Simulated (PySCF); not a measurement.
CHF₂, charge +1, singlet, geometry from GFN2-xTB (a state made from the parent by changing its charge). Base run: PySCF with BLYP/cc-pVDZ.

Geometry (Å):
```xyz
4

F     -1.0609    -0.2019     0.0109
C      0.0090     0.4183     0.0041
F      1.0513    -0.2469    -0.0152
H      0.0328     1.5298     0.0149
```
Charge +1, spin multiplicity 1.
All else is at PySCF's defaults.

The base run was repeated with changes; each row names its change, and settings that it needs were set with it.

| change | E (Eh) | HOMO (eV) | HOMO-LUMO gap (eV) | core-seconds (rough) |
|---|---|---|---|---|
| base | -237.98660 | -19.10 | 6.95 | 2 |
| functional = hf | [?] | [?] | [?] | 0.4 |
| functional = pbe0 | -237.77773 | -21.29 | 10.22 | 3 |
| functional = tpss | -238.03927 | -19.39 | 7.31 | 4 |
| functional = x3lyp | -237.93464 | -21.05 | 9.80 | 4 |
| functional = b3lyp | -238.00789 | -20.96 | 9.58 | 2 |
| functional = hse06 | [?] | [?] | [?] | 5 |
| functional = r2scan | -237.90722 | -19.76 | 7.73 | 3 |
| functional = pbe; dispersion = d4 | -237.78157 | -19.19 | 6.92 | 3 |
| functional = lc_wpbe | [?] | [?] | [?] | 5 |
| functional = wb97x_v | [?] | [?] | [?] | 50 |
| functional = tpssh | -238.01260 | -20.22 | 8.59 | 5 |
| functional = o3lyp | -237.94398 | -20.21 | 8.55 | 2 |

Complete the blanks.


- functional = hf, E (Eh): -236.97140
- functional = hf, HOMO (eV): -26.53
- functional = hf, HOMO-LUMO gap (eV): 20.25
- functional = hse06, E (Eh): -237.79839
- functional = hse06, HOMO (eV): -20.87
- functional = hse06, HOMO-LUMO gap (eV): 9.40
- functional = lc_wpbe, E (Eh): -237.87378
- functional = lc_wpbe, HOMO (eV): -24.10
- functional = lc_wpbe, HOMO-LUMO gap (eV): 15.78
- functional = wb97x_v, E (Eh): -237.93442
- functional = wb97x_v, HOMO (eV): -23.81
- functional = wb97x_v, HOMO-LUMO gap (eV): 15.41

Absolute energies of different levels of theory aren't comparable as measures of quality.
